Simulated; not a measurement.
Geometry optimisation, DFT PBEsol, scalar-relativistic, plane waves, PAW.

The input (input.yaml):

```yaml
crystal:
  lattice:
    - [10.86, 0.0, 0.0]
    - [0.0, 10.86, 0.0]
    - [0.0, 0.0, 10.86]
  atoms:
    - { symbol: Si, position: [0.5000198, -0.0005976, -0.0001986] }
    - { symbol: Si, position: [0.6250599, 0.1209526, 0.124594] }
    - { symbol: Si, position: [0.7489291, 0.2542567, 0.0004124] }
    - { symbol: Si, position: [0.8790207, 0.3750784, 0.1260535] }
    - { symbol: Si, position: [0.7462345, 0.0044228, 0.2506362] }
    - { symbol: Si, position: [0.8785367, 0.1229024, 0.3743985] }
    - { symbol: Si, position: [-0.0028972, -0.0023778, -0.0023857] }
    - { symbol: Si, position: [0.1236424, 0.1255476, 0.1202501] }
    - { symbol: Si, position: [0.2497541, 0.246967, -4.78e-05] }
    - { symbol: Si, position: [0.3769988, 0.371577, 0.1240161] }
    - { symbol: Si, position: [0.4997172, 0.5009316, 0.0020359] }
    - { symbol: Si, position: [0.6291321, 0.6227356, 0.1216905] }
    - { symbol: Si, position: [0.7483175, 0.7503399, 0.0045919] }
    - { symbol: Si, position: [0.8734222, 0.8766633, 0.1228117] }
    - { symbol: Si, position: [0.2477651, 0.0012075, 0.2500898] }
    - { symbol: Si, position: [0.3731915, 0.1270151, 0.3757033] }
    - { symbol: Si, position: [0.5018002, 0.2513817, 0.255789] }
    - { symbol: Si, position: [0.6279644, 0.3744792, 0.3724563] }
    - { symbol: Si, position: [0.7503023, 0.5033207, 0.2542491] }
    - { symbol: Si, position: [0.8785309, 0.6267655, 0.3762392] }
    - { symbol: Si, position: [0.4995832, 0.0063395, 0.4971985] }
    - { symbol: Si, position: [0.6233095, 0.1237362, 0.629302] }
    - { symbol: Si, position: [0.751406, 0.2469132, 0.5003249] }
    - { symbol: Si, position: [0.8746464, 0.3758203, 0.621777] }
    - { symbol: Si, position: [0.7484847, 0.0005796, 0.7510829] }
    - { symbol: Si, position: [0.8770274, 0.1271978, 0.8804568] }
    - { symbol: Si, position: [0.007202, 0.5008075, 0.0021699] }
    - { symbol: Si, position: [0.1246268, 0.6285173, 0.1233621] }
    - { symbol: Si, position: [0.2480133, 0.755048, -0.0033716] }
    - { symbol: Si, position: [0.3771914, 0.8797515, 0.128038] }
    - { symbol: Si, position: [-0.00027, 0.2441172, 0.2505408] }
    - { symbol: Si, position: [0.1249552, 0.3750649, 0.3750073] }
    - { symbol: Si, position: [0.2532645, 0.4965999, 0.2515919] }
    - { symbol: Si, position: [0.3679228, 0.6284162, 0.3695535] }
    - { symbol: Si, position: [0.4993914, 0.7410611, 0.2457167] }
    - { symbol: Si, position: [0.6267215, 0.8720492, 0.374031] }
    - { symbol: Si, position: [0.0012869, -0.0030755, 0.4979357] }
    - { symbol: Si, position: [0.1229678, 0.1282522, 0.6217608] }
    - { symbol: Si, position: [0.2467449, 0.2552142, 0.4944246] }
    - { symbol: Si, position: [0.3746967, 0.3724637, 0.6224281] }
    - { symbol: Si, position: [0.503957, 0.5012186, 0.4964977] }
    - { symbol: Si, position: [0.6252457, 0.627189, 0.6262266] }
    - { symbol: Si, position: [0.7439064, 0.7545336, 0.5009139] }
    - { symbol: Si, position: [0.8729194, 0.8745258, 0.6237288] }
    - { symbol: Si, position: [0.2450552, 0.0013243, 0.7512086] }
    - { symbol: Si, position: [0.3841184, 0.1279196, 0.8750165] }
    - { symbol: Si, position: [0.5014078, 0.2501137, 0.7488429] }
    - { symbol: P, position: [0.7489711, 0.4991404, 0.748916], spin: 1.0 }
    - { symbol: Si, position: [0.8763181, 0.6213057, 0.8720288] }
    - { symbol: Si, position: [0.0017518, 0.7492276, 0.246527] }
    - { symbol: Si, position: [0.1268489, 0.875672, 0.375008] }
    - { symbol: Si, position: [0.0039149, 0.5040991, 0.4992208] }
    - { symbol: Si, position: [0.1219629, 0.6201624, 0.6231842] }
    - { symbol: Si, position: [0.2495471, 0.7438408, 0.4989403] }
    - { symbol: Si, position: [0.372769, 0.872457, 0.6191936] }
    - { symbol: Si, position: [0.0027992, 0.2576558, 0.7499386] }
    - { symbol: Si, position: [0.1270312, 0.3702046, 0.8773107] }
    - { symbol: Si, position: [0.2499126, 0.5026589, 0.7468695] }
    - { symbol: Si, position: [0.3745707, 0.6252298, 0.8722654] }
    - { symbol: Si, position: [0.5029828, 0.7529885, 0.749148] }
    - { symbol: Si, position: [0.6260908, 0.8724988, 0.8714332] }
    - { symbol: Si, position: [-0.0011063, 0.7506139, 0.7468055] }
    - { symbol: Si, position: [0.1240372, 0.8757321, 0.8769482] }
magnetization:
  spin_polarized: true
total_charge: 2
basis:
  ecutwfc: 420.0
kpoints:
  mp_grid: { grid: [1, 1, 1] }
hamiltonian:
  xc: pbesol
  pseudopotentials: { kind: paw, paw: { folder: soft_1 } }
scf:
  occupations: { method: gaussian, width: 0.02 }
  lower_state_search: "off"
relax:
  f_tol: 0.03
  max_steps: 60
  adjacent_minimum: "off"
```

Command:

```bash
$ dft run input.yaml --threads 4 --pin off --max-ram 10240MiB --backend cpu --events-out ev --progress --plain --runs-dir out
```

**Question.** Where does it end, and by what steps?

**Answer.** The run converged. Limits of this set-up: coarse k mesh, PAW files made for another functional, charged cell in a uniform background, uncorrected. After 3 steps the energy has fallen by 1.259 eV; Si34 moved furthest, 0.13 Å.

```
step  energy less start (eV)  largest force component (eV/Å)  accepted
   0                  0.0000                           1.232       yes
   1                 -1.1604                           0.337       yes
   2                 -1.2561                           0.061       yes
   3                 -1.2589                           0.023       yes
```

```xyz
63
Lattice="10.8600 0.0000 0.0000 0.0000 10.8600 0.0000 0.0000 0.0000 10.8600" Properties=species:S:1:pos:R:3
Si 5.424 -0.026 0.001
Si 6.748 1.353 1.357
Si 8.077 2.712 0.000
Si 9.460 4.089 1.308
Si 8.160 0.008 2.702
Si 9.492 1.378 4.078
Si -0.021 0.015 -0.004
Si 1.337 1.349 1.361
Si 2.693 2.706 0.003
Si 4.066 4.035 1.359
Si 5.419 5.375 0.011
Si 6.805 6.748 1.315
Si 8.148 8.121 -0.049
Si 9.491 9.491 1.331
Si 2.716 0.001 2.711
Si 4.065 1.352 4.089
Si 5.423 2.708 2.734
Si 6.792 4.072 4.064
Si 8.152 5.435 2.708
Si 9.517 6.803 4.046
Si 5.427 0.012 5.445
Si 6.804 1.396 6.822
Si 8.147 2.757 5.447
Si 9.491 4.157 6.794
Si 8.152 0.005 8.137
Si 9.460 1.403 9.483
Si -0.020 5.429 -0.051
Si 1.345 6.776 1.331
Si 2.727 8.126 -0.002
Si 4.064 9.482 1.360
Si -0.021 2.715 2.694
Si 1.361 4.074 4.061
Si 2.721 5.446 2.703
Si 4.095 6.774 4.080
Si 5.428 8.126 2.697
Si 6.788 9.508 4.062
Si 0.014 0.021 5.411
Si 1.344 1.379 6.795
Si 2.727 2.714 5.446
Si 4.115 4.089 6.823
Si 5.476 5.429 5.445
Si 6.870 6.776 6.793
Si 8.182 8.165 5.407
Si 9.517 9.527 6.769
Si 2.722 0.007 8.124
Si 4.067 1.349 9.535
Si 5.418 2.700 8.195
P 8.135 5.422 8.149
Si 9.493 6.775 9.413
Si 0.013 8.158 2.688
Si 1.364 9.504 4.065
Si 0.019 5.468 5.406
Si 1.381 6.799 6.771
Si 2.738 8.155 5.415
Si 4.094 9.490 6.795
Si -0.022 2.760 8.140
Si 1.364 4.073 9.495
Si 2.722 5.435 8.137
Si 4.115 6.748 9.483
Si 5.475 8.124 8.140
Si 6.792 9.504 9.496
Si 0.020 8.165 8.101
Si 1.362 9.508 9.496
```

Time of the run: 49 s on 4 threads of Arm Neoverse V1, on a shared host, peak memory 1.6 GiB.
